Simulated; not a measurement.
Values are calculated unless marked as measured or tabulated.
Kinetic energies: the exact non-interacting value of the Kohn-Sham orbitals and orbital-free approximations, in hartree. Species: Mg [Ne] 3s2; Lr+ [Rn] 5f14 7s2; At2+ [Hg] 6p3. Level of theory: non-relativistic Kohn-Sham, LDA (Slater exchange, Perdew-Wang correlation), spin-polarised, spherical densities, point nucleus (a radial shooting solver on a logarithmic mesh with Libxc functionals). Every spin shell is full or empty, so the densities are truly spherical. Functionals are evaluated on that one density, not self-consistently.

| functional | Mg | Lr+ | At2+ |
|---|---|---|---|
| exact | 198.540 | 33543.1 | 21254.0 |
| Thomas-Fermi | 182.76 | 32120 | 20294 |
| von Weizsacker | 131.18 | 10896 | 7367.1 |
| TF + vW | 313.94 | 43016 | 27662 |
| TF + vW/9 | 197.34 | 33330 | 21113 |
| LC94 | 198.61 | 33556 | 21261 |
| APBEK | 198.89 | 33561 | 21266 |
| revAPBEK | 199.72 | 33601 | 21294 |
| Perdew 92 | 197.36 | 33333 | 21115 |
| Thakkar | 198.39 | 33261 | 21087 |
| Pearson | 194.54 | 33288 | 21082 |
| LKT | 265.87 | 38395 | 24558 |
| PG1 | 253.48 | 37316 | 23828 |
| DePristo-Kress | 198.25 | 33477 | 21213 |

Run times: 3 timed runs behind this took 0.19 to 0.51 s of wall time each, on one thread (processor not recorded).
